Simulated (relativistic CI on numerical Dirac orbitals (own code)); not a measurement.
**Slater and spin-orbit integrals, Bk¹⁴⁺**

Method of calculation: Dirac-Coulomb-Breit CI, orbitals from a KLI potential per configuration, QED by a radiative potential, unscaled Slater integrals (own radial code, finite nucleus).

Slater integrals F^k, G^k are unscaled and averaged over j, outside the closed core [Xe] 4f14 5d10; ζ comes from projecting the Hamiltonian with its Breit term on Σ l·s of the shell.

- 5f2 6s2 6p: F^2(5f,5f) = 112280, F^4(5f,5f) = 75590, F^6(5f,5f) = 56416, ζ(5f) = 4743.2, F^2(5f,6p) = 76906, G^2(5f,6p) = 39950, G^4(5f,6p) = 32319, ζ(6p) = 122940 cm⁻¹; <r>(5f) = 0.9162, <r^2>(5f) = 0.9581, <r>(6p) = 1.299, <r^2>(6p) = 1.872 (bohr units).
- 5f 6s2 6p2: ζ(5f) = 4967.7, F^2(6p,6p) = 83188, F^2(5f,6p) = 77202, G^2(5f,6p) = 39656, G^4(5f,6p) = 32172, ζ(6p) = 125020 cm⁻¹; <r>(5f) = 0.9083, <r^2>(5f) = 0.9415, <r>(6p) = 1.291, <r^2>(6p) = 1.852 (bohr units).
- 5f3 6s2: F^2(5f,5f) = 111380, F^4(5f,5f) = 74939, F^6(5f,5f) = 55905, ζ(5f) = 4519.4 cm⁻¹; <r>(5f) = 0.9238, <r^2>(5f) = 0.9744 (bohr units).

Averages of the first 10 configurations, taken without configuration mixing, which lowers the lowest level and can move excited configurations by several eV; other configurations of the list can lie among them:

| Configuration | Parity | States | Average energy above the lowest level (eV) |
| --- | --- | --- | --- |
| 5f2 6s2 6p | odd | 546 | 25.7 |
| 5f 6s2 6p2 | odd | 210 | 32.6 |
| 5f3 6s2 | odd | 364 | 20.6 |
| 5f2 6s 6p2 | even | 2730 | 67.7 |
| 5f2 6s2 6d | even | 910 | 77.6 |
| 5f4 6s | even | 2002 | 55.5 |
| 5f 6s 6p3 | even | 560 | 76.5 |
| 5f3 6s 6p | even | 4368 | 60.7 |
| 6s2 6p2 6d | even | 150 | 94.0 |
| 5f 6s2 6p 6d | even | 840 | 84.9 |

Run time: the calculation behind this needed 3.8 s (wall time) on one thread of Intel Xeon Platinum 8259CL (Skylake/Cascade Lake). The host was shared, so the time is rough.
